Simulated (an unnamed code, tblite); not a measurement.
# Ligand exchange: C2H6AlBr + B(OH)F2 → C2H7AlO + BBrF2

Species: C2H6AlBr `C[CH2][AlH][Br]`, singlet; B(OH)F2 (difluorohydroxyborane), singlet; C2H7AlO `C[CH2][AlH][OH]`, singlet; BBrF2 `FB(F)Br`, singlet. The partners trade Br for OH: Al–Br and B–OH bonds give way to Al–OH and B–Br.

Shapes, held fixed at every level: PBE0-D4/def2-TZVP. Flexible molecules stand in one conformer, not always the lowest. Programs: unnamed code, tblite 0.8.0. The zero-point and thermal change to 298 K, harmonic and unscaled (PBE0-D4/def2-TZVP), is -4.5 kJ/mol.

| level | kind | ΔH(298 K) (kJ/mol) | less CCSD(T)/def2-TZVPP | core time (sum over the molecules) |
| --- | --- | --- | --- | --- |
| GFN1-xTB | semi-empirical | +78.5 | -15.3 | – |
| PBE-D4/def2-TZVPP | GGA | +88.4 | -5.4 | 18 s |
| r2SCAN-D4/def2-TZVPP | meta-GGA | +93.8 | 0.0 | 33 s |
| PBE0-D4/def2-TZVPP | global hybrid | +98.4 | +4.6 | 20 s |
| r2SCAN0-D4/def2-TZVPP | global hybrid | +101.2 | +7.4 | 35 s |
| CCSD(T)/def2-SVP | coupled cluster or CI | +110.1 | +16.3 | 25 s |
| CCSD/def2-TZVPP | coupled cluster or CI | +96.8 | +3.0 | – |
| CCSD(T)/def2-TZVPP | coupled cluster or CI | +93.8 | 0.0 | 5.9 min |

The highest level, CCSD(T)/def2-TZVPP, gives ΔH(298 K) = +93.8 kJ/mol; the levels span +78.5 to +110.1. The column of differences is taken from that level and isn't an error. No measured value is set beside it here. Relativity is left out for Br. Outer-core shells of Br are correlated in most correlated rows, in sets that cover them unevenly. Core time is wall time times threads, on shared x86 and Arm servers, and rough.

Run times: 32 timed runs behind this (inputs of 4 to 11 atoms), on 1 to 4 threads of various Arm Neoverse and Intel Xeon processors (where recorded). For example: PBE0-D4/def2-TZVP vibrational analysis in the unnamed code (4 runs), 20 s to 1.8 min each on 2 to 4 threads. Some hosts were shared, and the unnamed code was a development build.
